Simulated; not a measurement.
Gas-phase electronic energies from the program, PBE0-D4/def2-TZVP geometries. CBS: MP2 limit from def2 TZ/QZ plus the TZ coupled-cluster correction, frozen cores. DFT in def2-TZVPP. B3LYP here is the variant with VWN-RPA as its local correlation; programs differ in this. Each species was taken in one conformer, which may not be the lowest.

Consider the substitution at a C–C bond: `C=C[CH2][Al]([F])[F]` + `CB(O)S` → `C=COB(C)S` + `[CH3][Al]([F])[F]`.

```json
{"level": "PBE-D4", "ΔE (kcal/mol)": "5.2", "difference from CCSD(T)/CBS": "-0.8"}
{"level": "PBE0-D4", "ΔE (kcal/mol)": "6.0", "difference from CCSD(T)/CBS": "0.0"}
{"level": "ωB97M-V", "ΔE (kcal/mol)": "5.5", "difference from CCSD(T)/CBS": "-0.5"}
{"level": "PBE", "ΔE (kcal/mol)": "5.0", "difference from CCSD(T)/CBS": "-1.0"}
{"level": "r2SCAN", "ΔE (kcal/mol)": "6.4", "difference from CCSD(T)/CBS": "0.4"}
{"level": "PBE0", "ΔE (kcal/mol)": "5.9", "difference from CCSD(T)/CBS": "-0.1"}
{"level": "B3LYP", "ΔE (kcal/mol)": "2.6", "difference from CCSD(T)/CBS": "-3.4"}
{"level": "HF/def2-TZVPP", "ΔE (kcal/mol)": "2.7", "difference from CCSD(T)/CBS": "-3.3"}
{"level": "SCS-MP2/def2-QZVPP", "ΔE (kcal/mol)": "5.9", "difference from CCSD(T)/CBS": "-0.1"}
{"level": "CCSD/CBS(def2)", "ΔE (kcal/mol)": "5.7", "difference from CCSD(T)/CBS": "-0.3"}
{"level": "CCSD(T)/CBS", "ΔE (kcal/mol)": "6.0", "difference from CCSD(T)/CBS": "0"}
```

Largest T1 diagnostic among the species: 0.013.

From PBE to PBE0 (25 % exact exchange), in def2-TZVPP and without D4, ΔE moves by +0.9 kcal/mol. In def2-TZVPP, CCSD(T) changes the Hartree–Fock value by +2.9 kcal/mol (the triples alone add +0.3 kcal/mol) and MP2 changes it by +4.3 kcal/mol.

CCSD(T)/CBS has its own doubt, a few kJ/mol and more with outer-core shells, so smaller differences from it don't rank the levels.

Wall-clock times of runs on species here (7 to 13 atoms): PBE-D4/def2-TZVPP single point (4 runs), 1.7 to 2.6 s each; PBE0-D4/def2-TZVPP single point (4 runs), 1.9 to 3 s each; wB97M-V/def2-TZVPP single point (4 runs), 6.5 to 11 s each; MP2/def2-QZVPP single point (4 runs), 9 to 23 s each; PBE0-D4/def2-TZVP vibrational analysis (3 runs), 55 s to 2.7 min each; CCSD(T)/def2-TZVPP single point (4 runs), 28 s to 6.3 min each. They ran on 2 to 4 threads of Arm Neoverse V2 or Intel Xeon Platinum 8375C (where recorded). Some hosts were shared, so the times are rough. The program was a development build.
